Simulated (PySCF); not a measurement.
**Static response to an electric field**

C2H7ClSi2.
Cartesian coordinates in Å at the PBE0-D3(BJ)/def2-SVP level; atoms count from 1:
```
atom  x, y, z in Å
Cl1    3.0758    0.4252   -1.7277
Si2    1.6092    0.3434   -0.2622
C3     0.2833    1.6728   -0.4835
Si4   -0.9569    0.2688   -0.8565
C5     0.3824   -1.0617   -0.5725
H6     2.2984    0.3286    1.0604
H7     0.4608    2.3809   -1.3068
H8     0.0719    2.2516    0.4295
H9    -1.4870    0.2976   -2.2524
H10   -2.0970    0.1952    0.1071
H11    0.6132   -1.6941   -1.4427
H12    0.2154   -1.7170    0.2969
```

Level: CAM-B3LYP/def2-SVPD (PySCF), static field, nuclei fixed, core orbitals frozen in the response. The polarisability tensor in these axes (au):

```
x   103.04   0.82  -2.07
y     0.82  79.22   0.02
z    -2.07   0.02  78.90
```

What are the eigenvalues, a third of the trace, and Δα (Δα² = ½Σ(αi − αj)² over the three pairs)?

Principal values 78.71, 79.21 and 103.24 au; mean 87.05 au = 12.90 Å³ = 14.35 × 10⁻⁴⁰ C²·m²/J; Δα = 24.29 au (28 % of the mean).

What is the dipole moment, and where does it point?

(-1.40, -0.06, 1.05) D, 1.75 D in size, pointing from the negative to the positive side. Measured along this direction, the outermost atoms are Cl1 at the negative end and H10 at the positive end.

What would n − 1 = 2πNα be for an ideal gas of these molecules at 298.15 K and 1 atm, electronic part alone?

N = p/kT = 2.4615 × 10¹⁹ cm⁻³, so n − 1 = 2π × N × 12.90 × 10⁻²⁴ cm³ = 1995 × 10⁻⁶ at long wavelengths.

What depolarisation ratio follows for Rayleigh scattering of linearly polarised light, taking the static tensor?

ρ = 3Δα²/(45ᾱ² + 4Δα²) = 1769.7/(341019 + 2359.6) = 0.00515.

Estimate the molar refractivity from the static electronic polarisability.

Lorentz–Lorenz: R = (4π/3)N_A α = 2.5225 cm³/(mol·Å³) × 12.90 Å³ = 32.5 cm³/mol, in the limit of long wavelengths.

Geometry: PBE0-D3(BJ)/def2-SVP; no solvent, vibrations or thermal averaging.

Cost: the TDDFT CAM-B3LYP/def2-SVPD run behind this (12 atoms in its input) took 1.7 min of wall time on one thread of Arm Neoverse V2, with a peak memory of 0.95 GiB. The host was shared with other jobs, which can slow a run.
